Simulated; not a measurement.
Species: Kr XXVI. Configuration: [Ne] 3s1 (the NIST ground configuration).

Method: Dirac Kohn-Sham, BP86, spin-unpolarised, spherical densities, finite nucleus; Fermi nuclear charge, rms radius 4.1884 fm; computed with a radial shooting solver on a logarithmic mesh with Libxc functionals.

Energy parts (eV):
| part | energy |
|---|---|
| total | -64529.963 |
| kinetic | 66518.820 |
| electron-nucleus | -139617.822 |
| Hartree | 10230.810 |
| exchange-correlation | -1661.771 |

Orbitals (lengths in bohr, moments of r in powers of bohr):
orbital  occ.  eigenvalue (eV)      <r>  small-component weight
1s1/2       2        -15368.17  0.04146                1.71e-02
2s1/2       2        -3009.835   0.1799                3.52e-03
2p1/2       2        -2844.347   0.1541                3.49e-03
2p3/2       4        -2788.381   0.1578                3.41e-03
3s1/2       1        -1181.642   0.4417                1.29e-03
3p1/2       0        -1127.043   0.4247                1.26e-03
3p3/2       0        -1113.541   0.4303                1.24e-03
3d3/2       0        -1037.654   0.3802                1.14e-03
3d5/2       0        -1034.658   0.3818                1.14e-03
4s1/2       0        -626.1267   0.8234                6.65e-04
4f5/2       0        -553.1324   0.6897                5.68e-04
4f7/2       0        -552.6753   0.6907                5.68e-04

The highest occupied level is 3s1/2 at -1181.6 eV. The density falls to 0.001 e/bohr^3 at r = 1.03 bohr. For comparison, the ionisation energy in NIST's Atomic Spectra Database is 1205.2 eV (semi-empirical). In exact Kohn-Sham theory the highest level is minus the ionisation energy, but local and semilocal functionals leave it too shallow, through self-interaction and a potential that decays too fast; potentials with the right tail come closer. The electron density at the nucleus is 4.937e+04 e/bohr^3. Summed over all electrons, <r^2> = 0.4816 bohr^2, which gives a Langevin (diamagnetic) susceptibility term of -0.381 x 10^-6 cm^3/mol.

Beside tabulated values, note that spin-unpolarised runs miss the spin-polarisation part of the exchange energy of open shells.

Cost: the calculation behind this needed 0.06 s of wall time on one thread (processor not recorded).
